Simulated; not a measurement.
All-electron atom: As3+ in [Ar] 3d10 4s2 (the NIST ground configuration). Method: Dirac Kohn-Sham, exchange-only PBE, spin-unpolarised, spherical densities, finite nucleus; Fermi nuclear charge, rms radius 4.0968 fm; computed with a radial shooting solver on a logarithmic mesh with Libxc functionals.

Unscreened Slater integrals over Kohn-Sham orbitals (hartree). Large and small components are both included. Empty in this configuration: 4p1/2.

\begin{tabular}{lr}
integral & value \\ \hline
F0(4s1/2,4s1/2) & 0.51329 \\
F0(4s1/2,3d5/2) & 0.64930 \\
G2(4s1/2,3d5/2) & 0.064034 \\
F0(4s1/2,3d3/2) & 0.64981 \\
G2(4s1/2,3d3/2) & 0.063228 \\
F0(4s1/2,3p3/2) & 0.65533 \\
G1(4s1/2,3p3/2) & 0.045239 \\
F0(4s1/2,4p1/2) & 0.47533 \\
G1(4s1/2,4p1/2) & 0.31976 \\
F0(3d5/2,3d5/2) & 1.3658 \\
F2(3d5/2,3d5/2) & 0.64325 \\
F4(3d5/2,3d5/2) & 0.40245 \\
F0(3d5/2,3d3/2) & 1.3703 \\
F2(3d5/2,3d3/2) & 0.64527 \\
G2(3d5/2,3d3/2) & 0.64419 \\
G4(3d5/2,3d3/2) & 0.40306 \\
F0(3d5/2,3p3/2) & 1.4039 \\
F2(3d5/2,3p3/2) & 0.66883 \\
G1(3d5/2,3p3/2) & 0.81551 \\
G3(3d5/2,3p3/2) & 0.50117 \\
F0(3d5/2,4p1/2) & 0.57375 \\
G3(3d5/2,4p1/2) & 0.042127 \\
F0(3d3/2,3d3/2) & 1.3749 \\
F2(3d3/2,3d3/2) & 0.64734 \\
F0(3d3/2,3p3/2) & 1.4085 \\
F2(3d3/2,3p3/2) & 0.67061 \\
G1(3d3/2,3p3/2) & 0.81653 \\
G3(3d3/2,3p3/2) & 0.50192 \\
F0(3d3/2,4p1/2) & 0.57413 \\
G1(3d3/2,4p1/2) & 0.046663 \\
F0(3p3/2,3p3/2) & 1.4564 \\
F2(3p3/2,3p3/2) & 0.72825 \\
F0(3p3/2,4p1/2) & 0.57809 \\
G2(3p3/2,4p1/2) & 0.033523 \\
F0(4p1/2,4p1/2) & 0.44565 \\
\end{tabular}

Cost: the calculation behind this took 0.14 s of wall time on one thread (processor not recorded).
